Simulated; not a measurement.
Reactions of C₂H₈InN (`[CH3][In]([CH3])[NH2]`).

Computed with an electronic-structure code on PBE0-D4/def2-TZVP structures; ΔE is electronic, products minus reactants. CBS: MP2 limit from def2 TZ/QZ plus the TZ coupled-cluster correction, frozen cores. This one scheme is used for every species. DFT in def2-TZVPP. B3LYP here is the variant with VWN-RPA as its local correlation; programs differ in this. Elements past krypton have def2 core potentials. For Br, In, Te outer-core shells are correlated without core-valence functions, which leaves a few kJ/mol of doubt a bond. Scalar relativity is left out up to krypton. One conformer a species, not always the lowest.

```csv
reaction,CCSD(T)/CBS(def2) (kJ/mol)
`[CH3][In]([CH3])[NH2]` + `[SiH3][O][Al]([Cl])[Br]` → `[CH3][In]([NH2])[Br]` + `[CH3][Al]([Cl])[O][SiH3]`,-20
`[CH3][In]([CH3])[NH2]` + `CC(C)C` → `[CH3][In]([CH3])[C](C)(C)C` + NH₃,59
`[CH3][In]([CH3])[NH2]` + `N[SiH2][TeH]` → `[CH3][In]([NH2])[SiH2][TeH]` + CH₃NH₂,74
`[CH3][In]([CH3])[NH2]` + H₂Te → `[CH3][In]([NH2])[TeH]` + CH₄,?
`[CH3][In]([CH3])[NH2]` + NH₃ → `[CH3][In]([NH2])[NH2]` + CH₄,-33
`[CH3][In]([CH3])[NH2]` + CH₃OH → `C[O][In]([CH3])[NH2]` + CH₄,?
`[CH3][In]([CH3])[NH2]` → `C[NH][InH][CH3]`,69
`[CH3][In]([CH3])[NH2]` + H₂ → `[CH3][InH][CH3]` + NH₃,?
`[CH3][In]([CH3])[NH2]` → `C[CH2][InH][NH2]`,39
`[CH3][In]([CH3])[NH2]` + `CSC` → `[CH3][InH][CH3]` + `CSCN`,96
```

Question: Fill in the missing values. (Estimate.)

Answer: The calculation gave: `[CH3][In]([CH3])[NH2]` + H₂Te → `[CH3][In]([NH2])[TeH]` + CH₄: -160.6 kJ/mol; `[CH3][In]([CH3])[NH2]` + CH₃OH → `C[O][In]([CH3])[NH2]` + CH₄: -57.6 kJ/mol; `[CH3][In]([CH3])[NH2]` + H₂ → `[CH3][InH][CH3]` + NH₃: +9.3 kJ/mol.

Largest T1 diagnostic: 0.015, for `C[NH][InH][CH3]`.

Wall times of runs on species here (2 to 22 atoms): PBE0-D4/def2-TZVPP single point (22 runs), 0.05 to 10 s each on 2 to 4 threads, plus one NVIDIA H100 GPU for 3 of the runs; PBE0-D4/def2-TZVP vibrational analysis (21 runs), 0.15 s to 3.9 min each on 2 to 4 threads, plus one NVIDIA H100 GPU for 3 of the runs. They ran on various AMD EPYC, Arm Neoverse and Intel Xeon processors (where recorded). Some hosts and some GPUs were shared, and the program was a development build.
